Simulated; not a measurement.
Results of a calculation; reference values are marked as such.
Neutral oganesson, 118 electrons, occupied as [Rn] 5f14 6d10 7s2 7p5.5 7d0.5 (fractional occupations, a model configuration).

Code: a radial shooting solver on a logarithmic mesh with Libxc functionals. Model: Dirac Kohn-Sham, LDA (Slater exchange, Perdew-Wang correlation), spin-unpolarised, spherical densities, point nucleus; open shells are shared between the two j in proportion to 2j + 1.

Energy parts (eV):
| part | energy |
|---|---|
| total | -1501234.92 |
| kinetic | 2413252.03 |
| electron-nucleus | -4413794.51 |
| Hartree | 520094.86 |
| exchange-correlation | -20787.29 |

Orbitals (lengths in bohr, moments of r in powers of bohr; r(max) is where P^2 peaks):
orbital     occ.  eigenvalue (eV)    r(max)      <r^4>
1s1/2          2        -224690.8  0.004356  4.179e-08
2s1/2          2        -47012.98   0.03060  4.800e-06
2p1/2          2        -45535.35   0.01909  2.454e-06
2p3/2          4        -30592.83   0.03248  9.239e-06
3s1/2          2        -12749.69   0.08952  0.0001781
3p1/2          2        -12115.68   0.08119  0.0001434
3p3/2          4        -8461.311    0.1069  0.0003714
3d3/2          4        -7629.859   0.08038  0.0002205
3d5/2          6        -7061.080   0.08638  0.0002758
4s1/2          2        -3753.557    0.1992   0.003347
4p1/2          2        -3456.691    0.1940   0.003220
4p3/2          4        -2396.079    0.2407   0.007230
4d3/2          4        -1986.683    0.2266   0.006702
4d5/2          6        -1829.198    0.2380   0.008025
4f5/2          6        -1294.036    0.1928   0.006279
4f7/2          8        -1246.891    0.1976   0.006824
5s1/2          2        -1041.301    0.3946    0.04650
5p1/2          2        -908.5775    0.3978    0.05036
5p3/2          4        -591.4892    0.4835     0.1104
5d3/2          4        -414.2684    0.4952     0.1384
5d5/2          6        -372.1134    0.5177     0.1663
6s1/2          2        -225.7547    0.7641     0.6964
6p1/2          2        -175.0186    0.7963     0.8813
5f5/2          6        -159.3046    0.5421     0.2863
5f7/2          8        -149.5151    0.5537     0.3142
6p3/2          4         -99.1458    0.9835      2.193
6d3/2          4         -41.8069     1.118      4.945
6d5/2          6         -34.8141     1.181      6.445
7s1/2          2         -30.4794     1.609      18.22
7p1/2    1.83333         -17.3368     1.799      35.10
7p3/2    3.66667          -7.6421     2.424      141.3
7d3/2        0.2          -0.4561     5.734      28510
7d5/2        0.3          -0.4010     8.832      41160

The highest occupied level is 7d5/2 at -0.401 eV. The density falls to 0.001 e/bohr^3 at r = 4.78 bohr. Summed over all electrons, <r^2> = 158.8 bohr^2, which gives a Langevin (diamagnetic) susceptibility term of -126 x 10^-6 cm^3/mol.

The calculation behind this took 0.33 s of wall time on one thread (processor not recorded).
